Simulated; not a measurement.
Removal energies from the rutherfordium ion Rf13+, [Hg] 5f10 6p1, by Delta-SCF beside the eigenvalue of the level emptied. All-electron calculation, scalar-relativistic Kohn-Sham, BLYP, spin-polarised, spherical densities, finite nucleus; Fermi nuclear charge, rms radius of each element as measured or else 0.836 A^(1/3) + 0.57 fm. Program: a radial shooting solver on a logarithmic mesh with Libxc functionals. Open shells are filled with parallel spins first.

\begin{tabular}{lrrr}
removed from & final configuration & Delta-SCF (eV) & -eigenvalue (eV) \\ \hline
6p & [Hg] 5f10 & 240.10 & 231.21 \\
5f & [Hg] 5f9 6p1 & 248.59 & 236.05 \\
6s & [Xe] 4f14 5d10 5f10 6s1 6p1 & 294.74 & 284.73 \\
5d & [Xe] 4f14 5d9 5f10 6s2 6p1 & 409.91 & 396.13 \\
\end{tabular}

Cost: 5 timed runs behind this took 0.39 to 0.43 s of wall time each (median 0.43 s), on one thread (processor not recorded).
